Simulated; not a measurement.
Spin states of [ReO]+, started linear. Each multiplicity (1, 7) was relaxed separately, from its own r2SCANh/def2-TZVP with def2 ECPs geometry; that of the singlet:

```xyz
2

Re     0.0225     0.0095    -0.8084
O     -0.0225    -0.0095     0.8084
```

Charge 1. Energies are electronic, without zero-point terms. Runs at multiplicity 3, 5 are not shown (unconverged, doubtful or too high), so this orders the listed states alone. The multiplicity alone is fixed; the spatial state is the one that the search reached.

Results with frozen-core CCSD(T)/def2-TZVP with def2 ECPs (restricted for the singlet, unrestricted otherwise):

| state | ΔE (kcal/mol) | <S²> of the reference | point group | bonding | Hessian |
|---|---|---|---|---|---|
| singlet | 0.0 | 0.00 | C∞v | same bonds | minimum |
| septet | 23.5 | 12.03 | C∞v | same bonds | minimum |

- singlet: Bonds (Å): Re1–O2 1.635.
- septet: Bonds (Å): Re1–O2 1.939.

Frozen orbitals beyond the core potentials: 1. Spin–orbit coupling is left out, which matters for heavy atoms.
singlet: The log notes that the restricted HF determinant, a minimum among restricted ones, is lowered by spin polarisation, as is common in HF with low-lying triplets, stretched bonds or diradicals.
singlet: A triplet lies lower and the symmetry allows degenerate orbitals, so this restricted singlet may rest on one determinant of a state that needs two.
